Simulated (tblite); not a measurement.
A geometry optimisation, step by step.

C4H5N2SSe (doublet state).
Atom-mapped SMILES: `[SeH:1][CH:2][CH2:3][c:4]1[n:5][cH:6][s:7][n:8]1` (hydrogens: H9 on Se1; H10 on C2; H11, H12 on C3; H13 on C6)
Bond orders are those of one Lewis drawing.

Computed with GFN2-xTB (tblite), gas phase: L-BFGS steps from a force-field or distance-geometry start until the largest atomic force falls under 0.01 eV/Å. 14 of its 83 geometries are shown.

Step 0: E = -633.7066 eV, largest atomic force 2.221 eV/Å
```
atom  x, y, z in Å  |  force x, y, z in eV/Å
Se1     2.400    0.142    1.679   -0.107  -0.196  -0.289
C2      1.665   -0.992    0.301   -0.075   0.378   1.290
C3      0.929   -0.291   -0.757   -0.237   0.838  -0.744
C4     -0.553   -0.123   -0.482   -0.444  -1.240  -0.380
N5     -1.041    0.916    0.173   -0.787   1.805   1.027
C6     -2.349    0.861    0.312    1.295   0.579   0.241
S7     -2.990   -0.543   -0.369    1.264  -1.108  -0.726
N8     -1.435   -1.035   -0.843   -0.914   0.159   0.078
H9      2.686    1.514    1.031   -0.350  -1.094  -0.011
H10     1.202   -1.924    0.681    0.582   0.675  -0.034
H11     1.045   -0.856   -1.690   -0.178   0.095   0.000
H12     1.390    0.721   -0.871   -0.499  -0.546  -0.176
H13    -2.953    1.613    0.816    0.450  -0.346  -0.277
```

Step 6: E = -634.1439 eV, largest atomic force 0.382 eV/Å
```
atom  x, y, z in Å  |  force x, y, z in eV/Å
Se1     2.394    0.105    1.718   -0.089  -0.068   0.221
C2      1.597   -0.876    0.369    0.147  -0.145   0.160
C3      0.890   -0.264   -0.779    0.277   0.200  -0.111
C4     -0.557   -0.122   -0.479    0.032  -0.043  -0.135
N5     -1.013    0.957    0.194   -0.209   0.022   0.069
C6     -2.293    0.864    0.322    0.026   0.006   0.029
S7     -2.923   -0.586   -0.388    0.074   0.018   0.043
N8     -1.421   -1.027   -0.853   -0.175  -0.037   0.000
H9      2.622    1.338    0.995   -0.025   0.012  -0.176
H10     1.289   -1.850    0.707   -0.043  -0.164   0.009
H11     1.014   -0.854   -1.690   -0.026  -0.131   0.080
H12     1.313    0.723   -0.930   -0.009   0.316  -0.215
H13    -2.917    1.593    0.797    0.022   0.013   0.026
```

Step 13: E = -634.1750 eV, largest atomic force 0.135 eV/Å
```
atom  x, y, z in Å  |  force x, y, z in eV/Å
Se1     2.350    0.113    1.757   -0.112  -0.043   0.062
C2      1.608   -0.874    0.380   -0.046   0.034   0.013
C3      0.909   -0.241   -0.775    0.046  -0.023  -0.077
C4     -0.550   -0.114   -0.487    0.030   0.010  -0.031
N5     -1.015    0.961    0.193   -0.038   0.009   0.041
C6     -2.291    0.861    0.333   -0.033  -0.022  -0.010
S7     -2.916   -0.595   -0.376    0.056   0.087   0.046
N8     -1.417   -1.021   -0.860    0.028  -0.003   0.032
H9      2.607    1.294    0.960    0.024   0.064  -0.052
H10     1.285   -1.860    0.686    0.010   0.047  -0.040
H11     1.029   -0.875   -1.655   -0.006  -0.051  -0.061
H12     1.307    0.756   -0.984    0.023  -0.063   0.061
H13    -2.910    1.594    0.811    0.017  -0.046   0.015
```

Step 19: E = -634.1860 eV, largest atomic force 0.136 eV/Å
```
atom  x, y, z in Å  |  force x, y, z in eV/Å
Se1     2.256    0.143    1.781   -0.065   0.062  -0.055
C2      1.595   -0.862    0.381   -0.034  -0.052  -0.045
C3      0.919   -0.246   -0.796   -0.021   0.028   0.034
C4     -0.538   -0.100   -0.494    0.014  -0.039  -0.008
N5     -1.006    0.969    0.199    0.028  -0.023  -0.055
C6     -2.281    0.861    0.345    0.037  -0.025   0.026
S7     -2.902   -0.595   -0.361    0.015   0.028   0.047
N8     -1.405   -1.014   -0.850    0.033  -0.020  -0.069
H9      2.612    1.283    0.942   -0.008  -0.015   0.073
H10     1.278   -1.858    0.652    0.009  -0.031   0.090
H11     1.039   -0.905   -1.661   -0.052   0.120   0.038
H12     1.334    0.745   -0.993    0.003  -0.034  -0.089
H13    -2.906    1.578    0.838    0.041   0.001   0.013
```

Step 25: E = -634.1982 eV, largest atomic force 0.101 eV/Å
```
atom  x, y, z in Å  |  force x, y, z in eV/Å
Se1     2.109    0.191    1.792    0.035   0.039   0.037
C2      1.570   -0.863    0.379    0.038   0.015  -0.035
C3      0.928   -0.249   -0.819   -0.009  -0.031  -0.048
C4     -0.523   -0.093   -0.514   -0.002   0.007  -0.010
N5     -0.978    0.972    0.192    0.028  -0.014   0.004
C6     -2.249    0.853    0.370    0.020   0.008   0.013
S7     -2.877   -0.597   -0.329   -0.049  -0.074  -0.022
N8     -1.391   -1.009   -0.861   -0.017   0.023  -0.006
H9      2.615    1.277    0.953   -0.058  -0.007   0.062
H10     1.271   -1.863    0.658   -0.050   0.031   0.010
H11     1.026   -0.904   -1.682    0.045  -0.076  -0.048
H12     1.367    0.727   -1.034   -0.028   0.031   0.004
H13    -2.873    1.559    0.877    0.048   0.048   0.041
```

Step 32: E = -634.2105 eV, largest atomic force 0.176 eV/Å
```
atom  x, y, z in Å  |  force x, y, z in eV/Å
Se1     1.976    0.235    1.807   -0.032  -0.141   0.032
C2      1.562   -0.845    0.362   -0.047   0.013   0.073
C3      0.939   -0.264   -0.867    0.002  -0.007   0.041
C4     -0.509   -0.105   -0.549   -0.015   0.032  -0.033
N5     -0.939    0.953    0.184    0.066  -0.001   0.041
C6     -2.203    0.842    0.407    0.056   0.000  -0.039
S7     -2.859   -0.600   -0.295   -0.029   0.011  -0.015
N8     -1.393   -1.009   -0.887   -0.058   0.021   0.058
H9      2.567    1.291    1.012    0.004   0.161  -0.070
H10     1.223   -1.827    0.666   -0.012  -0.018  -0.034
H11     1.050   -0.944   -1.713    0.020   0.014   0.027
H12     1.373    0.712   -1.088   -0.006   0.001  -0.057
H13    -2.791    1.560    0.945    0.051  -0.085  -0.026
```

Step 38: E = -634.2180 eV, largest atomic force 0.064 eV/Å
```
atom  x, y, z in Å  |  force x, y, z in eV/Å
Se1     1.920    0.245    1.816   -0.002  -0.015  -0.047
C2      1.538   -0.833    0.363    0.006   0.002   0.035
C3      0.944   -0.273   -0.889    0.029  -0.017   0.018
C4     -0.502   -0.116   -0.573    0.011  -0.007   0.003
N5     -0.901    0.937    0.183   -0.033   0.003  -0.010
C6     -2.162    0.837    0.422   -0.022   0.008   0.030
S7     -2.855   -0.586   -0.281    0.047   0.024  -0.007
N8     -1.402   -1.008   -0.898    0.017   0.002  -0.042
H9      2.516    1.332    1.046   -0.061   0.011  -0.017
H10     1.188   -1.814    0.658    0.025  -0.009  -0.003
H11     1.074   -0.969   -1.717   -0.018  -0.006  -0.003
H12     1.371    0.702   -1.132    0.019  -0.026   0.009
H13    -2.733    1.545    0.985   -0.018   0.029   0.035
```

Step 44: E = -634.2245 eV, largest atomic force 0.152 eV/Å
```
atom  x, y, z in Å  |  force x, y, z in eV/Å
Se1     1.870    0.257    1.813    0.018   0.081   0.028
C2      1.523   -0.839    0.373    0.056  -0.024  -0.139
C3      0.958   -0.292   -0.896   -0.077   0.055  -0.052
C4     -0.488   -0.104   -0.589   -0.027   0.010   0.015
N5     -0.879    0.938    0.190    0.040  -0.011   0.043
C6     -2.137    0.838    0.449    0.036  -0.038  -0.054
S7     -2.837   -0.572   -0.283   -0.056   0.085   0.028
N8     -1.395   -0.983   -0.929   -0.027   0.016   0.034
H9      2.404    1.377    1.037   -0.079  -0.074   0.012
H10     1.194   -1.831    0.653    0.028   0.003   0.053
H11     1.076   -1.000   -1.718   -0.013  -0.008   0.059
H12     1.400    0.670   -1.159    0.056   0.001   0.045
H13    -2.694    1.541    1.040    0.045  -0.095  -0.071
```

Step 50: E = -634.2382 eV, largest atomic force 0.096 eV/Å
```
atom  x, y, z in Å  |  force x, y, z in eV/Å
Se1     1.796    0.278    1.807   -0.054  -0.034   0.006
C2      1.527   -0.850    0.366    0.064   0.010   0.035
C3      0.973   -0.323   -0.917    0.029  -0.049   0.048
C4     -0.466   -0.089   -0.616    0.000  -0.026   0.010
N5     -0.815    0.923    0.220    0.037  -0.038   0.026
C6     -2.070    0.836    0.492    0.039   0.058   0.016
S7     -2.822   -0.506   -0.293   -0.050  -0.029  -0.077
N8     -1.402   -0.922   -0.988   -0.012   0.002   0.041
H9      2.106    1.452    1.016    0.001   0.021  -0.032
H10     1.228   -1.847    0.663    0.035   0.007  -0.020
H11     1.070   -1.070   -1.703   -0.001   0.030  -0.051
H12     1.467    0.610   -1.199   -0.049   0.002  -0.019
H13    -2.597    1.509    1.135   -0.040   0.047   0.017
```

Step 57: E = -634.2472 eV, largest atomic force 0.072 eV/Å
```
atom  x, y, z in Å  |  force x, y, z in eV/Å
Se1     1.764    0.283    1.802    0.007   0.051  -0.051
C2      1.570   -0.863    0.363   -0.030   0.014   0.003
C3      0.979   -0.344   -0.909    0.000  -0.008   0.002
C4     -0.457   -0.105   -0.592   -0.010  -0.048   0.037
N5     -0.791    0.897    0.262   -0.019  -0.002  -0.026
C6     -2.056    0.850    0.501    0.014  -0.016   0.004
S7     -2.831   -0.453   -0.332   -0.017  -0.024   0.004
N8     -1.407   -0.908   -0.992   -0.019   0.060  -0.033
H9      1.999    1.467    0.989    0.000  -0.037   0.059
H10     1.291   -1.865    0.662    0.060  -0.013  -0.026
H11     1.066   -1.075   -1.711   -0.011  -0.042   0.019
H12     1.454    0.593   -1.206   -0.003   0.037   0.024
H13    -2.585    1.521    1.146    0.027   0.029  -0.016
```

Step 63: E = -634.2513 eV, largest atomic force 0.076 eV/Å
```
atom  x, y, z in Å  |  force x, y, z in eV/Å
Se1     1.764    0.288    1.796   -0.006  -0.035   0.067
C2      1.588   -0.865    0.363    0.027   0.006  -0.002
C3      0.977   -0.358   -0.902   -0.017   0.002  -0.007
C4     -0.457   -0.118   -0.581   -0.020  -0.007  -0.014
N5     -0.780    0.875    0.286   -0.024   0.017  -0.028
C6     -2.049    0.853    0.508   -0.022   0.008   0.003
S7     -2.843   -0.420   -0.357    0.026   0.056   0.020
N8     -1.421   -0.886   -1.013   -0.023  -0.036  -0.011
H9      1.914    1.478    0.985    0.019   0.037  -0.003
H10     1.367   -1.883    0.652    0.034   0.002   0.001
H11     1.059   -1.095   -1.699    0.006  -0.002  -0.014
H12     1.439    0.587   -1.202    0.010  -0.028  -0.019
H13    -2.562    1.543    1.146   -0.012  -0.021   0.008
```

Step 69: E = -634.2537 eV, largest atomic force 0.056 eV/Å
```
atom  x, y, z in Å  |  force x, y, z in eV/Å
Se1     1.748    0.285    1.807    0.005   0.010  -0.037
C2      1.600   -0.858    0.361   -0.001  -0.010   0.006
C3      0.970   -0.364   -0.902    0.011  -0.005   0.003
C4     -0.467   -0.129   -0.582    0.011   0.047  -0.028
N5     -0.782    0.871    0.280   -0.006  -0.006   0.019
C6     -2.050    0.858    0.507   -0.027   0.013  -0.031
S7     -2.854   -0.406   -0.360    0.002   0.008   0.006
N8     -1.437   -0.888   -1.016    0.023  -0.002   0.029
H9      1.927    1.483    1.004   -0.006  -0.015   0.038
H10     1.417   -1.885    0.645    0.010  -0.001  -0.003
H11     1.059   -1.101   -1.699   -0.002  -0.008   0.013
H12     1.427    0.582   -1.206   -0.021  -0.014  -0.023
H13    -2.561    1.552    1.143    0.000  -0.016   0.007
```

Step 76: E = -634.2549 eV, largest atomic force 0.043 eV/Å
```
atom  x, y, z in Å  |  force x, y, z in eV/Å
Se1     1.746    0.281    1.809   -0.003  -0.012   0.000
C2      1.611   -0.856    0.358   -0.003   0.001   0.003
C3      0.968   -0.373   -0.902    0.015  -0.002   0.001
C4     -0.467   -0.126   -0.583    0.019  -0.001   0.016
N5     -0.780    0.872    0.284    0.016   0.010   0.002
C6     -2.049    0.867    0.505    0.004  -0.006   0.005
S7     -2.856   -0.388   -0.369   -0.033  -0.028  -0.004
N8     -1.439   -0.879   -1.020   -0.001   0.017   0.002
H9      1.884    1.490    1.019    0.000   0.009   0.006
H10     1.457   -1.889    0.641    0.000   0.008  -0.012
H11     1.052   -1.119   -1.690   -0.017  -0.002   0.004
H12     1.423    0.569   -1.223    0.007  -0.002  -0.012
H13    -2.556    1.551    1.154   -0.003   0.008  -0.011
```

Step 82: E = -634.2553 eV, largest atomic force 0.007 eV/Å
```
atom  x, y, z in Å  |  force x, y, z in eV/Å
Se1     1.742    0.277    1.812    0.002   0.000   0.001
C2      1.616   -0.853    0.355   -0.002   0.000  -0.003
C3      0.968   -0.374   -0.903   -0.003   0.001  -0.003
C4     -0.465   -0.123   -0.580   -0.003  -0.002   0.000
N5     -0.780    0.875    0.286    0.000  -0.002   0.000
C6     -2.050    0.868    0.505    0.001   0.003   0.001
S7     -2.856   -0.388   -0.369    0.001  -0.003   0.003
N8     -1.437   -0.876   -1.018   -0.001  -0.001   0.002
H9      1.880    1.494    1.033   -0.004  -0.003   0.002
H10     1.470   -1.888    0.633    0.001  -0.001   0.001
H11     1.041   -1.127   -1.686    0.006   0.002  -0.002
H12     1.424    0.563   -1.236    0.005   0.000  -0.002
H13    -2.559    1.554    1.149   -0.003   0.005  -0.001
```

Question: Summarise the path.

Answer: The energy falls by 52.94 kJ/mol from step 0 to step 82; nine tenths of that is first reached at step 27. It falls at every step. The largest force goes from 2.221 to 0.007 eV/Å. Among the bonds Se1–H9 changes most, from 1.544 to 1.451 Å; the atoms move by 0.399 Å rms after alignment.

Question: Follow the three bonds and two angles with the largest change from start to end.

Answer: 
```
step  E above end (kJ/mol)  largest force (eV/Å)  Se1–H9 (Å)  Se1–C2 (Å)  S7–N8 (Å)  C2–Se1–H9 (°)  C2–C3–C4 (°)
   0                 52.94                 2.221       1.544       1.931      1.699          107.1         114.3
   4                 16.27                 0.683       1.458       1.846      1.611          103.2         111.6
   7                  9.69                 0.298       1.454       1.852      1.637           97.8         109.8
  11                  8.21                 0.138       1.452       1.849      1.630           96.3         109.8
  14                  7.58                 0.130       1.450       1.849      1.633           95.2         110.2
  18                  6.89                 0.145       1.462       1.845      1.631           94.4         109.2
  21                  6.23                 0.133       1.452       1.848      1.630           94.4         108.0
  25                  5.51                 0.101       1.463       1.843      1.631           94.9         107.3
  29                  4.92                 0.132       1.460       1.850      1.630           94.9         107.1
  32                  4.33                 0.176       1.448       1.850      1.633           95.1         105.7
  36                  3.71                 0.083       1.461       1.845      1.632           95.8         104.7
  39                  3.54                 0.072       1.457       1.850      1.634           96.1         104.2
  43                  3.18                 0.128       1.461       1.845      1.633           96.4         103.7
  46                  2.33                 0.189       1.464       1.843      1.632           95.9         103.8
  50                  1.65                 0.096       1.450       1.849      1.635           95.8         103.9
  53                  1.29                 0.077       1.448       1.851      1.635           95.2         104.7
  57                  0.78                 0.072       1.455       1.850      1.634           94.9         104.8
  61                  0.51                 0.088       1.449       1.849      1.634           95.0         104.9
  64                  0.33                 0.062       1.449       1.848      1.635           95.0         105.7
  68                  0.19                 0.047       1.454       1.849      1.635           95.0         106.0
  71                  0.10                 0.060       1.452       1.848      1.635           95.1         106.3
  75                  0.05                 0.032       1.451       1.848      1.635           95.3         106.6
  78                  0.02                 0.025       1.450       1.849      1.634           95.5         106.8
  82                  0.00                 0.007       1.451       1.848      1.634           95.5         106.7
```

What follows is the cost of the whole relaxation. Hardware: one thread, AMD EPYC 9R45 (x86_64) (shared host). Cost: 0.44 s.
